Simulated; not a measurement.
Input:

Input:
```yaml
crystal:
  periodic: [false, false, false]
  atoms:
    - {symbol: Mo, position_ang: [-0.00000000, -0.00000000, -0.26259173]}
    - {symbol: O, position_ang: [0.00000000, 0.00000000, 1.37860660]}
basis:
  gaussian:
    orbitals: def2-TZVP
hamiltonian:
  xc: {name: HF}
magnetization: {spin_polarized: true, initial_magnetization: 2}
relax: {f_tol: 0.003, max_steps: 100}
```

Predict the final energy.

-142.37234 Eh (HF/def2-TZVP). The basis has 71 functions.

The spin state, a triplet, was set by rule; other spins were not relaxed. The known ground state of MoO is a quintet.

The determinant is spin-contaminated: <S^2> is 2.95 against 2.00 for a pure state. This unrestricted solution also breaks the molecule's axial symmetry: its dipole has a component of 0.88 D across the bond.
